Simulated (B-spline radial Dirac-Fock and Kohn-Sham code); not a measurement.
Form factor and incoherent scattering function of At⁵⁰⁺

System: At⁵⁰⁺, [Ar] 3d10 4s2 4p5.

Method: configuration-average Dirac-Fock orbitals. Computed with a radial atomic solver. f₀ is the Fourier transform of the spherical electron density, S the Waller-Hartree incoherent function, and s = sin θ/λ. The electron scattering factor follows from the Mott-Bethe formula f_e = 0.023934 Å⁻¹·(Z − f₀)/s².

| s (Å⁻¹) | f₀ | S | f_e (Å) |
| --- | --- | --- | --- |
| 0 | 35.000 | 0.000 | – |
| 0.05 | 34.974 | 0.027 | 478.932 |
| 0.1 | 34.895 | 0.106 | 119.922 |
| 0.15 | 34.764 | 0.237 | 53.437 |
| 0.2 | 34.583 | 0.417 | 30.167 |
| 0.25 | 34.352 | 0.645 | 19.395 |
| 0.3 | 34.074 | 0.916 | 13.543 |
| 0.35 | 33.751 | 1.226 | 10.013 |
| 0.4 | 33.386 | 1.573 | 7.721 |
| 0.45 | 32.981 | 1.951 | 6.148 |
| 0.5 | 32.539 | 2.355 | 5.022 |
| 0.6 | 31.560 | 3.227 | 3.553 |
| 0.7 | 30.475 | 4.156 | 2.663 |
| 0.8 | 29.313 | 5.112 | 2.083 |
| 0.9 | 28.104 | 6.074 | 1.681 |
| 1 | 26.872 | 7.024 | 1.391 |
| 1.1 | 25.641 | 7.951 | 1.174 |
| 1.2 | 24.432 | 8.850 | 1.007 |
| 1.4 | 22.135 | 10.548 | 0.768 |
| 1.6 | 20.061 | 12.107 | 0.607 |
| 1.8 | 18.232 | 13.523 | 0.493 |
| 2 | 16.633 | 14.802 | 0.409 |
| 2.5 | 13.398 | 17.516 | 0.274 |
| 3 | 10.862 | 19.783 | 0.197 |
| 3.5 | 8.833 | 21.767 | 0.149 |
| 4 | 7.301 | 23.500 | 0.116 |
| 5 | 5.524 | 26.263 | 0.076 |
| 6 | 4.683 | 28.252 | 0.053 |

f₀ starts at the number of electrons, 35, and has fallen to half at s ≈ 1.89 Å⁻¹. The sum of ⟨r²⟩ over the electrons is 1.431 bohr². For an ion f_e diverges as s goes to zero, because of the net charge.
